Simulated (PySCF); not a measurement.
Job file and geometry (Å, from PBE0-D3(BJ)/def2-SVP) of an NMR shielding run on `C[C@H]1CCN([SiH3])N1C1CC1`, C7H16N2Si, GIAO PBE0/pcSseg-1 NMR shielding, non-relativistic, gas phase in PySCF 2.14.0, density-fitted response routines; density fitting, a coarse starting grid and PySCF grid level 2 are the driver's defaults:

```
$ OMP_NUM_THREADS=1 python probes_run.py task.json out

{"job": {"kind": "nmr", "xc": "PBE0", "basis": "pcSseg-1"}, "charge": 0, "multiplicity": 1}
C      0.276721     2.012053     1.291435
C     -0.057889     1.370338    -0.044017
C      1.125945     1.401011    -1.033493
C      1.831124     0.050507    -0.797859
N      0.935515    -0.664118     0.107131
Si     1.320675    -1.629451     1.495062
N     -0.340713    -0.060954     0.115646
C     -1.203171    -0.589726    -0.903845
C     -2.677176    -0.478247    -0.665881
C     -1.996032    -1.812365    -0.574010
H     -0.559535     1.898177     1.995872
H      0.488935     3.084553     1.165400
H      1.164160     1.541601     1.742359
H     -0.952516     1.850948    -0.468128
H      1.788157     2.260709    -0.856640
H      0.764938     1.476233    -2.069602
H      2.826258     0.170405    -0.340383
H      1.979785    -0.487073    -1.751962
H      2.756770    -2.023205     1.349652
H      0.483914    -2.865910     1.560729
H      1.138615    -0.902536     2.794106
H     -0.855676    -0.493224    -1.944711
H     -2.981826    -0.007431     0.272207
H     -3.327841    -0.271674    -1.519180
H     -2.165393    -2.544336    -1.367315
H     -1.851303    -2.237057     0.421813
```

Question: What does the program print?

Answer: 
```
coarse grid: 21272 points
cycle   1  E = -674.5616370451  dE =  1.235e+00  |g| = 4.378e-01  |ddm| = 4.543e+00
cycle   2  E = -674.5591044340  dE =  2.533e-03  |g| = 4.640e-01  |ddm| = 8.394e-01
cycle   3  E = -674.6116997565  dE = -5.260e-02  |g| = 6.535e-02  |ddm| = 4.524e-01
cycle   4  E = -674.6123119113  dE = -6.122e-04  |g| = 3.370e-02  |ddm| = 8.337e-02
cycle   5  E = -674.6125376994  dE = -2.258e-04  |g| = 7.963e-03  |ddm| = 3.781e-02
cycle   6  E = -674.6125507503  dE = -1.305e-05  |g| = 1.399e-03  |ddm| = 8.431e-03
cycle   7  E = -674.6125511421  dE = -3.917e-07  |g| = 4.875e-04  |ddm| = 1.699e-03
final grid: 198320 points
cycle   8  E = -674.6717823105  dE = -6.403e-05  |g| = 9.782e-03  |ddm| = 4.421e-02
cycle   9  E = -674.6717684267  dE =  1.388e-05  |g| = 1.238e-02  |ddm| = 2.298e-02
cycle  10  E = -674.6718069619  dE = -3.854e-05  |g| = 1.352e-03  |ddm| = 1.399e-02
cycle  11  E = -674.6718073352  dE = -3.733e-07  |g| = 3.550e-04  |ddm| = 1.642e-03
cycle  12  E = -674.6718073619  dE = -2.671e-08  |g| = 6.254e-05  |ddm| = 3.955e-04
cycle  13  E = -674.6718073626  dE = -6.746e-10  |g| = 2.673e-05  |ddm| = 8.985e-05
converged SCF energy = -674.6718073626

GIAO shielding tensors (ppm)
atom      isotropic    diamagn.    paramagn.     s11        s22        s33       span
  0 C      161.371     246.666     -85.295    133.919    165.736    184.460     50.541
  1 C      121.482     246.632    -125.150     97.324    108.038    159.083     61.759
  2 C      151.395     252.943    -101.548    117.136    160.960    176.089     58.953
  3 C      136.814     243.625    -106.811     96.572    137.844    176.025     79.453
  4 N      187.600     328.106    -140.506    102.997    163.399    296.405    193.408
  5 Si     401.057     881.093    -480.037    345.309    380.682    477.179    131.869
  6 N      124.789     320.446    -195.656     89.046    122.545    162.776     73.730
  7 C      147.333     243.931     -96.599    101.688    133.159    207.151    105.463
  8 C      177.417     255.811     -78.394    148.369    174.327    209.556     61.187
  9 C      175.261     254.439     -79.178    144.146    172.754    208.883     64.736
 10 H       30.219      30.559      -0.340     25.461     28.199     36.996     11.536
 11 H       30.584      29.400       1.184     25.849     27.903     37.998     12.149
 12 H       30.198      31.565      -1.367     25.579     30.103     34.912      9.333
 13 H       28.176      33.787      -5.611     23.776     28.475     32.277      8.500
 14 H       29.822      31.514      -1.691     25.496     27.381     36.590     11.095
 15 H       29.181      32.205      -3.023     25.417     26.204     35.923     10.506
 16 H       28.275      30.358      -2.083     23.158     26.758     34.909     11.751
 17 H       27.845      29.879      -2.034     22.847     25.611     35.078     12.231
 18 H       26.586      29.379      -2.793     22.985     24.537     32.235      9.251
 19 H       26.346      30.077      -3.731     21.702     25.532     31.805     10.102
 20 H       26.537      30.169      -3.632     21.999     25.724     31.889      9.889
 21 H       29.383      32.155      -2.772     21.931     30.131     36.086     14.155
 22 H       30.827      32.444      -1.617     25.378     29.025     38.078     12.700
 23 H       30.921      30.750       0.171     25.421     26.109     41.234     15.813
 24 H       30.820      30.630       0.190     25.312     26.116     41.031     15.718
 25 H       30.353      32.545      -2.192     24.879     28.396     37.785     12.905
```

Question: Turn these shieldings into chemical shifts. Chemical shifts δ = σref − σ; 13C (σ = 184.41 ppm) and 29Si (σ = 351.99 ppm) and 1H (σ = 31.27 ppm) vs TMS; 15N (σ = 265.67 ppm) against NH3, all at this level.

Answer: Averaging equivalent atoms: C 1: 62.9; C 3: 47.6; C 7: 37.1; C 2: 33.0; C 0: 23.0; C 9: 9.1; C 8: 7.0; N 6: 140.9; N 4: 78.1; Si 5: -49.1; H 18/19/20: 4.78; H 17: 3.42; H 13: 3.09; H 16: 2.99; H 15: 2.09; H 21: 1.88; H 14: 1.44; H 10/11/12: 0.93; H 25: 0.91; H 24: 0.45; H 22: 0.44; H 23: 0.35 ppm. Experimental scales use liquid or dissolved standards, which lie at an offset from isolated NH3 (liquid NH3: subtract about 20 ppm).

Size and cost of the density-fitted run: 257 basis functions, 78 s wall time on 1 thread of an Arm Neoverse V1, shared host; peak memory 1.3 GiB.
